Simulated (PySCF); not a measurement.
## La(II) with different ligands

Computed with PySCF 2.14.0, PBE0, def2-SVP on the ligands, density fitting, scalar-relativistic core potentials, no spin-orbit coupling, vacuum. The metal has lcecp-0-SVP with ECP47. Each complex is relaxed within the symmetry of a template of the same shape. Distances are means of the shortest metal–ligand contacts, charges and spins Mulliken's; removal energies are rigid, with the ligand's formal charge and no counterpoise, so too large; for an anion taken off a cation in vacuum most of it is the attraction of opposite charges, and multiply charged cations can part far more cheaply with an electron moved from ligand to metal. lcecp potentials hold a fixed number of 4f electrons in the core, out of states, spins and gaps. Ligands: NCS thiocyanate bound by N.

```csv
complex,point group,M–first ligand (Å),charge on M (e),dipole (D),removal of one first-named ligand (eV),"strongest infrared band, degenerate modes summed (cm⁻¹)",unstable modes (below −25 cm⁻¹)
La(OCH3)2,C2,2.253,1.00,5.09,8.21,–,2 (soft)
```

Q: Order these by the energy to remove one first-named ligand, lowest first.
A. La(BH4)2
B. LaF2
C. La(NCS)2
D. La(CH3)2
E. La(SH)2

A: C (6.42), A (6.78), E (7.34), D (7.76), B (9.49).

Q: What else do they give?

A: 
```
 complex  point group  M–first ligand (Å)  charge on M (e)  dipole (D)  removal of one first-named ligand (eV)  strongest infrared band, degenerate modes summed (cm⁻¹)  unstable modes (below −25 cm⁻¹)
 La(SH)2          C2v               2.830             0.76        8.87                                    7.34                                                      267                                0
La(CH3)2           C2               2.627             0.86        6.44                                    7.76                                                      348                                0
La(BH4)2           C2               2.537             0.89        1.12                                    6.78                                                     2264                                0
    LaF2          C2v               2.191             1.07        6.58                                    9.49                                                      492                                0
La(NCS)2          C2v               2.440             1.19        8.84                                    6.42                                                     2100                                0
```

Members with unstable modes aren't minima as they stand: saddle points kept by symmetry or, where the modes are soft, flat surfaces and noise. Moved off a saddle point of the template and relaxed again: La(CH3)2, La(OCH3)2. One start shape was tried for each, so a minimum needn't be the lowest isomer. Oxidation states forced by the potential, rare, strongly oxidising or of another configuration in reality: La(SH)2, La(CH3)2, La(BH4)2, La(OCH3)2, LaF2, La(NCS)2.

Cost: 24 timed runs behind this (inputs of 3 to 11 atoms) took 0.3 s to 4.3 min of wall time each (median 16 s), on 2 threads of various AMD EPYC, Arm Neoverse and Intel Xeon processors. The hosts were shared with other jobs, which can slow a run.
